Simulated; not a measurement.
Reactions of C2H9BGe, SMILES `B[CH2][GeH2][CH3]`.

Program: an electronic-structure code. Geometries: PBE0-D4/def2-TZVP. ΔE: electronic, gas phase. CCSD(T)/CBS adds triple-zeta CCSD(T) − MP2 to the extrapolated MP2 energy (def2 sets, frozen cores). This one scheme is used for every species. Double bonds are as drawn, so ΔE can hold a change between cis and trans. Functionals use def2-TZVPP. No spin–orbit coupling; open shells (•) take unrestricted orbitals. Elements past krypton have def2 core potentials. For Ge, I, Te outer-core shells are correlated without core-valence functions, which leaves a few kJ/mol of doubt a bond. Scalar relativity is left out up to krypton. One conformer a species, not always the lowest.

| reaction | CCSD(T)/CBS(def2) (kJ/mol) |
| --- | --- |
| `B[CH2][GeH2][CH3]` + `COCN` → `BNCOC` + `[CH3][GeH2][CH3]` | -120 |
| `B[CH2][GeH2][CH3]` + NH₃ → `B[CH2][GeH2][NH2]` + CH₄ | ? |
| `B[CH2][GeH2][CH3]` + `C/N=C/O` → `BCO/C=N/C` + `[CH3][GeH3]` | ? |
| `B[CH2][GeH2][CH3]` + H₂Te → `[CH3][GeH2][TeH]` + `BC` | -62 |
| `B[CH2][GeH2][CH3]` + CH₃OH → `C[O][GeH2][CH3]` + `BC` | -21 |
| `B[CH2][GeH2][CH3]` + `C=C=N` → `BN=C=C` + `[CH3][GeH2][CH3]` | -98 |
| `B[CH2][GeH2][CH3]` + CH₃NH₂ → `C[NH][GeH2][CH3]` + `BC` | ? |
| `B[CH2][GeH2][CH3]` → `[BH2]`• + `[CH2][GeH2][CH3]`• | 479 |
| `B[CH2][GeH2][CH3]` + HI → `[CH3][GeH2][I]` + `BC` | -83 |
| `B[CH2][GeH2][CH3]` + `CNCN` → `BN(C)CN` + `[CH3][GeH2][CH3]` | -132 |

(1) Fill in the missing values. (Estimate.)

Largest T1 diagnostic: 0.017, for `BN=C=C`.

Answers

(1) The calculation gave: `B[CH2][GeH2][CH3]` + NH₃ → `B[CH2][GeH2][NH2]` + CH₄: -15.5 kJ/mol; `B[CH2][GeH2][CH3]` + `C/N=C/O` → `BCO/C=N/C` + `[CH3][GeH3]`: +99.9 kJ/mol; `B[CH2][GeH2][CH3]` + CH₃NH₂ → `C[NH][GeH2][CH3]` + `BC`: +8.0 kJ/mol.

Wall times of runs on species here (2 to 14 atoms): PBE0-D4/def2-TZVPP single point (25 runs), 0.25 to 5.5 s each; PBE0-D4/def2-TZVP vibrational analysis (19 runs), 1.5 s to 4.2 min each. They ran on 2 to 4 threads of various AMD EPYC, Arm Neoverse and Intel Xeon processors (where recorded). Some hosts were shared with other jobs. The program was a development build.
